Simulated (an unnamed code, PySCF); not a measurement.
Constitutional and geometric isomers with formula CH8Si3. Isolated molecules, 0 K electronic values unless said otherwise. One relaxed conformer stands for each flexible species; it need not be the lowest. Strings in code marks are SMILES. Quantity: electronic energy of isomers of CH8Si3 relative to `C1[SiH2][SiH2][SiH2]1`. Level 1: PBE-D3(BJ)/def2-TZVP // PBE0-D3(BJ)/def2-TZVP (PySCF). Level 2: frozen-core CCSD(T)/cc-pVTZ // PBE0-D3(BJ)/def2-TZVP (unnamed code).

| case | level 1 (kcal/mol) | level 2 (kcal/mol) |
|---|---|---|
| `[SiH3][Si@@H]1C[SiH2]1` | 18.3 | 19.2 |
| `C[SiH2][SiH]=[SiH2]` (C–Si–Si–Si torsion 105°) | 21.8 | 22.0 |
| `C/[SiH]=[SiH]/[SiH3]` | 21.8 | 22.6 |
| `C/[SiH]=[SiH]\[SiH3]` | 21.9 | 22.7 |
| `C[Si](=[SiH2])[SiH3]` | 22.8 | 23.6 |
| `[SiH3]/C=[SiH]\[SiH3]` | 29.0 | withheld |

Task: Fit level 2 = a + b·x to the 5 complete rows by least squares, with x = level 1 in kcal/mol. Give a, b and the rms residual, and predict the withheld value.

Result: Means of the 5 rows: x̄ = 21.32, ȳ = 22.02 kcal/mol. Σ(x − x̄)² = 12.108 and Σ(x − x̄)(y − ȳ) = 11.518, so b = 0.951 and a = ȳ − b·x̄ = 1.74 kcal/mol. The rms residual is 0.24 kcal/mol. At x = 29 the line gives 29.3 kcal/mol, outside the range of the fitted rows. The run for `[SiH3]/C=[SiH]\[SiH3]` gave 26.5 kcal/mol, so the line is off by 2.8 kcal/mol, more than twice the rms residual.

Codes: unnamed code, PySCF.
